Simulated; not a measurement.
Isolated molecules relaxed with PBE0-D4/def2-TZVP; ΔE leaves out vibrations. CBS: MP2 limit from def2 TZ/QZ plus the TZ coupled-cluster correction, frozen cores. Functionals use def2-TZVPP. For Br, Ge outer-core shells are correlated without core-valence functions, which leaves a few kJ/mol of doubt a bond. Scalar relativity is left out up to krypton. One conformer a species, not always the lowest. Close contacts that the SMILES don't draw, and that count in the energies: Br···B 2.28 Å in `BC(F)Br`.

Consider the ligand exchange at a B–C bond: `BC(F)Br` + `O[SiH2][GeH2][F]` → `BO[SiH2][GeH2][F]` + `FCBr`.

Q: Is it downhill or uphill in electronic energy at CCSD(T)/CBS, and by how much? (Best estimate.)

A: Computed: Downhill: ΔE = -109.9 kJ/mol.

Q: What do these levels give: ωB97X-V, ωB97M-V, r2SCAN, MP2/def2-QZVPP, SCS-MP2/def2-QZVPP, MP2/CBS(def2)? (Best estimate.)

A: the program gave: ωB97X-V -114.6, ωB97M-V -107.9, r2SCAN -98.1, MP2/def2-QZVPP -109.8, SCS-MP2/def2-QZVPP -119.7, MP2/CBS(def2) -107.7 kJ/mol.

Largest T1 diagnostic among the species: 0.013.

From PBE to PBE0 (25 % exact exchange), in def2-TZVPP and without D4, ΔE moves by −9.5 kJ/mol. In def2-TZVPP, CCSD(T) changes the Hartree–Fock value by +38.5 kJ/mol (the triples alone add +7.1 kJ/mol) and MP2 changes it by +40.6 kJ/mol.

Wall times of runs on species here (5 to 11 atoms): PBE0-D4/def2-TZVPP single point (4 runs), 0.85 to 4.6 s each; wB97X-V/def2-TZVPP single point (4 runs), 2.3 to 11 s each; PBE0-D4/def2-TZVP relaxation (4 runs), 6.5 s to 2.6 min each; CCSD(T)/def2-TZVPP single point (4 runs), 4.7 s to 6.1 min each. They ran on 2 to 4 threads of Arm Neoverse V1 (where recorded). Some hosts were shared with other jobs. The program was a development build.
